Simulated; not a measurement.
Species: Es III. Configuration: [Xe] 4f14 5d10 5f11 6s1.75 6p6 7p0.25 (fractional occupations, a model configuration).

All-electron calculation, scalar-relativistic Kohn-Sham, MS2 meta-GGA, spin-unpolarised, spherical densities, finite nucleus; meta-GGA in the generalised Kohn-Sham scheme; Fermi nuclear charge, rms radius 5.85 fm (estimated from 0.836 A^(1/3) + 0.57 fm). Program: a radial shooting solver on a logarithmic mesh with Libxc functionals.

Energy parts (eV):
| part | energy |
|---|---|
| total | -919547.49 |
| kinetic | 1117549.14 |
| electron-nucleus | -2359666.48 |
| Hartree | 337194.90 |
| exchange-correlation | -14625.06 |

Orbitals (lengths in bohr, moments of r in powers of bohr; r(max) is where P^2 peaks):
orbital  occ.  eigenvalue (eV)    r(max)
1s          2        -139081.6  0.007059
2s          2        -26792.96   0.04294
2p          6        -21631.76   0.03756
3s          2        -6937.407    0.1222
3p          6        -5526.661    0.1269
3d         10        -4437.855    0.1042
4s          2        -1856.160    0.2712
4p          6        -1396.214    0.2933
4d         10        -980.2489    0.2959
4f         14        -557.8271    0.2538
5s          2        -435.7312    0.5533
5p          6        -289.6535    0.6188
5d         10        -148.3576    0.6902
5f         11         -20.7994    0.8475
6s       1.75         -74.1234     1.164
6p          6         -40.6354     1.416
7p       0.25         -10.5290     3.876

The highest occupied level is 7p at -10.529 eV. Summed over all electrons, <r^2> = 57.37 bohr^2, which gives a Langevin (diamagnetic) susceptibility term of -45.4 x 10^-6 cm^3/mol. The density falls to 0.001 e/bohr^3 at r = 3.70 bohr. The electron density at the nucleus is 1.255e+07 e/bohr^3 (large components only).

Cost: the run behind this needed 0.22 s (wall time) on one thread (processor not recorded).
